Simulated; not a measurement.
Computed with an electronic-structure code on PBE0-D4/def2-TZVP structures; ΔE is electronic, products minus reactants. CBS: MP2 limit from def2 TZ/QZ plus the TZ coupled-cluster correction, frozen cores. This one scheme is used for every species. Functionals use def2-TZVPP. Each species was taken in one conformer, which may not be the lowest.

Reaction (formal exchange of groups at the Si–C bond): `CC[SiH](C)F` + `[AlH3]` → `CC[SiH](F)[AlH2]` + CH₄

`CC[SiH](C)F`:

```xyz
14

C     1.485   -0.816    0.659
C     1.129    0.136   -0.480
Si   -0.682    0.173   -0.916
C    -1.768    0.649    0.514
F    -1.110   -1.306   -1.390
H     2.560   -0.819    0.859
H     0.983   -0.537    1.589
H     1.192   -1.842    0.425
H     1.684   -0.130   -1.387
H     1.434    1.161   -0.236
H    -0.917    1.076   -2.075
H    -1.643   -0.040    1.354
H    -1.524    1.656    0.862
H    -2.821    0.639    0.223
```

`[AlH3]`:

Z-matrix (Å, degrees):
```
Al
H 1 1.586
H 1 1.586 2 120.0
H 1 1.586 2 120.0 3 -179.9
```

`CC[SiH](F)[AlH2]`:

Z-matrix (Å, degrees):
```
C
C 1 1.527
H 1 1.092 2 111.2
H 1 1.093 2 111.5 3 -120.2
H 1 1.093 2 111.2 3 119.7
Si 2 1.875 1 113.6 3 -59.6
H 2 1.097 1 110.7 3 179.9
H 2 1.096 1 110.4 3 63.0
Al 6 2.473 2 114.3 1 -179.6
F 6 1.618 2 107.8 1 57.4
H 6 1.498 2 107.6 1 -56.1
H 9 1.589 6 122.6 2 -122.4
H 9 1.592 6 118.7 2 57.7
```

CH₄:

```xyz
5

C     0.000    0.000    0.000
H    -0.753   -0.480    0.624
H    -0.220    1.064   -0.080
H    -0.011   -0.449   -0.993
H     0.984   -0.135    0.449
```

CCSD(T)/CBS gives +13.0 kJ/mol.

(1) Another level gave +14.6 kJ/mol. Which?
A. r2SCAN/def2-TZVPP
B. MP2/def2-TZVPP
C. PBE0-D4/def2-TZVPP
D. CCSD/def2-TZVPP

Largest T1 diagnostic among the species: 0.011.

## Answers

(1) D. CCSD/def2-TZVPP 14.6, MP2/def2-TZVPP 20.0, PBE0-D4 4.1, r2SCAN 9.4 kJ/mol.

From PBE to PBE0 (25 % exact exchange), in def2-TZVPP and without D4, ΔE moves by +6.1 kJ/mol.

CCSD(T)/CBS has its own doubt, a few kJ/mol and more with outer-core shells, so smaller differences from it don't rank the levels.

Wall times of runs on species here (4 to 14 atoms): PBE0-D4/def2-TZVPP single point (4 runs), 0.25 to 3.1 s each; PBE0-D4/def2-TZVP relaxation (4 runs), 0.85 to 45 s each; PBE0-D4/def2-TZVP vibrational analysis (3 runs), 1.7 to 81 s each; CCSD(T)/def2-TZVPP single point (4 runs), 0.55 s to 3 min each. They ran on 2 to 4 threads of AMD EPYC 9R45 or Arm Neoverse V2 (where recorded). Some hosts were shared, and the program was a development build.
